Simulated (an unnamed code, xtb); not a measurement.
Isomers of CHCuO2 in order of energy

3 gas-phase structures of CHCuO2, found in a search over its isomers (lower ones may exist). Each was relaxed with GFN2-xTB:

A. `O=[C](O)[Cu]`, a singlet
B. a singlet given by its coordinates
C. a singlet given by its coordinates

C (Å):

| atom | x (Å) | y (Å) | z (Å) |
| --- | --- | --- | --- |
| C | 1.3670 | -0.5032 | -0.6300 |
| Cu | -0.1806 | -0.3651 | 0.1052 |
| O | 2.3902 | -0.5951 | -1.1219 |
| O | -1.6571 | -0.2344 | 0.8624 |
| H | -2.5192 | -0.1850 | 0.4597 |

Close contacts (Å): C1–Cu2 1.72, C1–O3 1.14, Cu2–O4 1.66, O4–H5 0.95.

B (Å):

```yaml
atoms:
  - { symbol: C, position_ang: [-0.2454, -0.4926, 0.1794] }
  - { symbol: Cu, position_ang: [0.3071, 1.1670, -1.8522] }
  - { symbol: O, position_ang: [0.1293, -1.1342, 1.0522] }
  - { symbol: O, position_ang: [-0.7077, 0.1318, -0.6830] }
  - { symbol: H, position_ang: [1.0966, 1.9576, -2.7428] }
```

Close contacts (Å): C1–Cu2 2.68, C1–O3 1.15, C1–O4 1.16, Cu2–O4 1.86, Cu2–H5 1.43.

**Question.** Estimate their order in r2SCAN-D4/def2-SVP energy at these geometries, lowest first.

**Answer.** Calculated order at r2SCAN-D4/def2-SVP: C (0.000), B (0.516), A (1.094) eV.

Energies above the lowest of each column, in eV; the last columns are at B3LYP-D3(BJ)/def2-SVP geometries and were run for some of them only (a dash: not run or not comparable):

```
structure  GFN2-xTB  HF/STO-3G  r2SCAN-D4/def2-SVP  B3LYP-D3(BJ)/def2-SVP  CCSD(T)/def2-TZVP
        C     2.553      0.000               0.000                  0.000              0.000
        B     0.000      3.359               0.516                  0.165              0.765
        A     3.139      0.016               1.094                      –                  –
```

CCSD(T)/def2-TZVP puts C lowest of those it was run on; GFN2-xTB picks B. Some further structures that were screened fall inside this span and aren't listed. Flexible structures stand in one conformer each, not always the lowest. Frequencies (B3LYP-D3(BJ)/def2-SVP) were run for B, C alone. Large T1 diagnostics make some coupled-cluster values less sure.

Programs: unnamed code, xtb 6.7.1.

Wall time of the runs with 5 atoms in the input: unnamed code (12 runs), 1.1 s to 1.9 min each. They ran on one thread of Arm Neoverse V2. The times give a sense of scale. The hosts were shared with other jobs. The unnamed code was a development build.
